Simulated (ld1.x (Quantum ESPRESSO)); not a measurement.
Logarithmic derivatives: niobium (Nb), ultrasoft

```json
{
  "Element": "Nb",
  "Generator": "ld1.x (Quantum ESPRESSO) 7.5",
  "Type": "ultrasoft",
  "Functional": "PBE",
  "Relativity": "scalar-relativistic",
  "Frozen core": "[Kr]",
  "Valence charge": "5",
  "Reference configuration": "4d4 5s0 5p0 (charge +1)",
  "Partial waves": "5s (bound, empty): rcut 2.40, rcutus 3.20 bohr; 5s channel at -0.1 Ry: rcut 2.40, rcutus 3.20 bohr; 5p (bound, empty): rcut 3.05, rcutus 3.45 bohr; 5p channel at 0.95 Ry: rcut 3.05, rcutus 3.45 bohr; 4d (bound): rcut 1.40, rcutus 1.65 bohr; 4d channel at 3.25 Ry: rcut 1.40, rcutus 1.65 bohr",
  "Local potential": "all-electron potential smoothed inside 1.25 bohr (lloc = -1)",
  "Core correction": "none",
  "Augmentation charge": "built from norm-conserving waves at rcut, not smoothed further"
}
```

The phase is arctan(r·u′/u) with u = r·R(r), unwrapped; energies in Ry, scanned from -3 to 5 Ry. A pole is an energy at which the radial function vanishes at the test radius. The pseudo phase is shifted by a multiple of π to meet the all-electron one at the reference energy, and phase errors are pseudo minus all-electron; the curves can meet again beyond the range given. Levels narrower than the energy grid can be missing from the lists of poles.

```csv
channel,radius (bohr),reference energy (Ry),"poles, all-electron","poles, pseudo",unbroken range about the reference energy with phases within 0.05 rad,phase error 1 Ry above the reference energy (rad)
s,3.73,-0.69,"0.01, 4.12","0.01, 2.55, 4.78",below 1.7,+0.000
p,3.73,-0.42,"0.71, 4.99",0.70,-3.0 to 2.1,-0.001
d,3.73,-0.68,"-0.56, 2.11","-0.56, 2.11",the whole range,-0.000
```

Note: ghost state, extra bound levels that the all-electron valence spectrum of the same l lacks: p at -148.4 eV (s not tested). A true bound ghost makes a file unfit for plane-wave use. Its overlap operator is not positive definite in a basis up to 400 Ry (lowest eigenvalue s -0.10), so the file is unfit for use: the generalised eigenproblem breaks down once the basis is large enough, and its test numbers describe a broken file.

Phases in the p channel:

| E (Ry) | all-electron | pseudo |
| --- | --- | --- |
| -3.00 | 1.504 | 1.393 |
| -2.76 | 1.391 | 1.383 |
| -2.52 | 1.376 | 1.371 |
| -2.28 | 1.360 | 1.357 |
| -2.04 | 1.341 | 1.338 |
| -1.80 | 1.317 | 1.315 |
| -1.56 | 1.284 | 1.282 |
| -1.32 | 1.237 | 1.235 |
| -1.08 | 1.161 | 1.159 |
| -0.84 | 1.016 | 1.014 |
| -0.60 | 0.656 | 0.656 |
| -0.36 | -0.316 | -0.316 |
| -0.12 | -1.084 | -1.086 |
| 0.12 | -1.351 | -1.353 |
| 0.36 | -1.473 | -1.474 |
| 0.60 | -1.546 | -1.547 |
| 0.84 | -1.599 | -1.599 |
| 1.08 | -1.644 | -1.643 |
| 1.32 | -1.688 | -1.685 |
| 1.56 | -1.738 | -1.731 |
| 1.80 | -1.805 | -1.789 |
| 2.04 | -1.912 | -1.873 |
| 2.28 | -2.130 | -2.019 |
| 2.52 | -2.740 | -2.346 |
| 2.76 | -3.806 | -3.179 |
| 3.00 | -4.267 | -3.995 |
| 3.24 | -4.441 | -4.312 |
| 3.48 | -4.529 | -4.452 |
| 3.72 | -4.583 | -4.531 |
| 3.96 | -4.621 | -4.582 |
| 4.20 | -4.649 | -4.619 |
| 4.44 | -4.672 | -4.648 |
| 4.68 | -4.691 | -4.673 |
| 4.92 | -4.708 | -4.696 |

The run behind this needed 2.7 s of wall time on one thread (processor not recorded).
